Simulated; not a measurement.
All-electron atom: neutral moscovium in [Rn] 5f14 6d10 7s2 7p3 (a chosen configuration; the ground configuration is not known). All-electron calculation, scalar-relativistic Kohn-Sham, r2SCAN, spin-unpolarised, spherical densities, finite nucleus; meta-GGA in the generalised Kohn-Sham scheme; Fermi nuclear charge, rms radius 6.1 fm (estimated from 0.836 A^(1/3) + 0.57 fm). Program: a radial shooting solver on a logarithmic mesh with Libxc functionals.

Unscreened Slater integrals over Kohn-Sham orbitals (hartree).

\begin{tabular}{lr}
integral & value \\ \hline
F0(7p,7p) & 0.27761 \\
F2(7p,7p) & 0.14765 \\
F0(7p,7s) & 0.32754 \\
G1(7p,7s) & 0.15099 \\
F0(7p,6d) & 0.34573 \\
F2(7p,6d) & 0.11106 \\
G1(7p,6d) & 0.046870 \\
G3(7p,6d) & 0.037560 \\
F0(7p,6p) & 0.35586 \\
F2(7p,6p) & 0.078963 \\
G0(7p,6p) & 0.011465 \\
G2(7p,6p) & 0.015989 \\
F0(7s,7s) & 0.43690 \\
F0(7s,6d) & 0.49566 \\
G2(7s,6d) & 0.16373 \\
F0(7s,6p) & 0.52841 \\
G1(7s,6p) & 0.064618 \\
F0(6d,6d) & 0.61466 \\
F2(6d,6d) & 0.32877 \\
F4(6d,6d) & 0.22193 \\
F0(6d,6p) & 0.69540 \\
F2(6d,6p) & 0.34887 \\
G1(6d,6p) & 0.39758 \\
G3(6d,6p) & 0.25181 \\
F0(6p,6p) & 0.83193 \\
F2(6p,6p) & 0.45636 \\
\end{tabular}

Derived for the open shells (J is the average intra-shell exchange parameter used in DFT+U). 7p: J = F2/5 = 0.02953 hartree.

The calculation behind this needed 0.23 s of wall time on one thread of Arm Neoverse N1. The host was shared with other jobs.
